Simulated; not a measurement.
Reactions of BrGeH2N (`[NH2][Ge][Br]`).

Computed with an electronic-structure code on PBE0-D4/def2-TZVP structures; ΔE is electronic, products minus reactants. CCSD(T)/CBS is the MP2 limit (def2-TZVPP, def2-QZVPP) plus CCSD(T) − MP2 in def2-TZVPP, frozen cores. This one scheme is used for every species. Functionals use def2-TZVPP. B3LYP here is the variant with VWN-RPA as its local correlation; programs differ in this. Elements past krypton have def2 core potentials. For Au, Br, Ge, Mg outer-core shells are correlated without core-valence functions, which leaves a few kJ/mol of doubt a bond. Scalar relativity is left out up to krypton. One conformer a species, not always the lowest.

```json
{"reaction": "`[NH2][Ge][Br]` + H₂O → `[NH2][Ge][OH]` + HBr", "CCSD/CBS(def2) (eV)": "0.65", "B3LYP-D4 (eV)": "0.66", "MP2/CBS(def2) (eV)": "0.68", "CCSD(T)/CBS(def2) (eV)": "0.65"}
{"reaction": "`[NH2][Ge][Br]` + `C[CH2][GeH3]` → `C[CH2][Ge][NH2]` + `[GeH3][Br]`", "CCSD/CBS(def2) (eV)": "0.65", "B3LYP-D4 (eV)": "0.71", "MP2/CBS(def2) (eV)": "0.67", "CCSD(T)/CBS(def2) (eV)": "0.66"}
{"reaction": "`[NH2][Ge][Br]` + `C[O][Mg][SH]` → `[SH][Ge][Br]` + `C[O][Mg][NH2]`", "CCSD/CBS(def2) (eV)": "0.61", "B3LYP-D4 (eV)": "0.52", "MP2/CBS(def2) (eV)": "0.57", "CCSD(T)/CBS(def2) (eV)": "0.59"}
{"reaction": "`[NH2][Ge][Br]` + `BO[SiH]([SiH3])Cl` → `[Cl][Ge][Br]` + `BO[SiH](N)[SiH3]`", "CCSD/CBS(def2) (eV)": "-0.04", "B3LYP-D4 (eV)": "-0.13", "MP2/CBS(def2) (eV)": "-0.01", "CCSD(T)/CBS(def2) (eV)": "-0.04"}
{"reaction": "`[NH2][Ge][Br]` + `COB(Br)C(C)C` → `C[CH](C)[Ge][NH2]` + `COB(Br)Br`", "CCSD/CBS(def2) (eV)": "0.93", "B3LYP-D4 (eV)": "1.02", "MP2/CBS(def2) (eV)": "0.87", "CCSD(T)/CBS(def2) (eV)": "0.91"}
{"reaction": "`[NH2][Ge][Br]` + `[Cl][Au]` → `[NH2][Ge][Cl]` + `[Br][Au]`", "CCSD/CBS(def2) (eV)": "-0.31", "B3LYP-D4 (eV)": "-0.28", "MP2/CBS(def2) (eV)": "-0.32", "CCSD(T)/CBS(def2) (eV)": "-0.31"}
```

Largest T1 diagnostic: 0.025, for `[Cl][Au]`, so its coupled-cluster energy is less sure.

Wall-clock times of runs on species here (2 to 17 atoms): PBE0-D4/def2-TZVPP single point (19 runs), 0.2 to 7.5 s each on 2 to 8 threads, plus one NVIDIA H100 GPU for one of the runs; PBE0-D4/def2-TZVP vibrational analysis (16 runs), 0.8 s to 3.2 min each on 2 to 8 threads. They ran on various AMD EPYC, Arm Neoverse and Intel Xeon processors (where recorded). Some hosts and some GPUs were shared, and the program was a development build.
